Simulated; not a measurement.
Reactions of `[BH2][GeH]([CH3])[NH2]`.

Program: an electronic-structure code. Geometries: PBE0-D4/def2-TZVP. ΔE: electronic, gas phase. CCSD(T)/CBS is the MP2 limit (def2-TZVPP, def2-QZVPP) plus CCSD(T) − MP2 in def2-TZVPP, frozen cores. This one scheme is used for every species. Functionals use def2-TZVPP. For Ge outer-core shells are correlated without core-valence functions, which leaves a few kJ/mol of doubt a bond. Scalar relativity is left out up to krypton. One conformer a species, not always the lowest.

```tsv
reaction	r2SCAN-D4 (kcal/mol)	B2PLYP (kcal/mol)	MP2/CBS(def2) (kcal/mol)
`[BH2][GeH]([CH3])[NH2]` + H₂O → `[CH3][GeH]([NH2])[OH]` + BH₃	-13.8	-15.3	-14.2
`[BH2][GeH]([CH3])[NH2]` → `BN` + `[CH3][GeH]`	1.8	-2.9	3.9
`[BH2][GeH]([CH3])[NH2]` + H₂O → `[BH2][GeH]([CH3])[OH]` + NH₃	-7.6	-7.7	-5.9
`[BH2][GeH]([CH3])[NH2]` → `BC` + `[NH2][GeH]`	12.1	8.2	14.6
`[BH2][GeH]([CH3])[NH2]` + H₂ → `[BH2][GeH2][CH3]` + NH₃	-5.1	-5.6	-3.4
```

Give the CCSD(T)/CBS values in the same order. (An estimate is asked.)

The calculation gave: -13.0, 1.2, -6.2, 12.5, -4.9 kcal/mol.

Largest T1 diagnostic: 0.015, for `[NH2][GeH]`.

Wall times of runs on species here (2 to 12 atoms): PBE0-D4/def2-TZVPP single point (12 runs), 0.05 to 3.1 s each; PBE0-D4/def2-TZVP vibrational analysis (11 runs), 0.15 s to 2.5 min each. They ran on 2 to 4 threads of various AMD EPYC, Arm Neoverse and Intel Xeon processors (where recorded). Some hosts were shared, and the program was a development build.
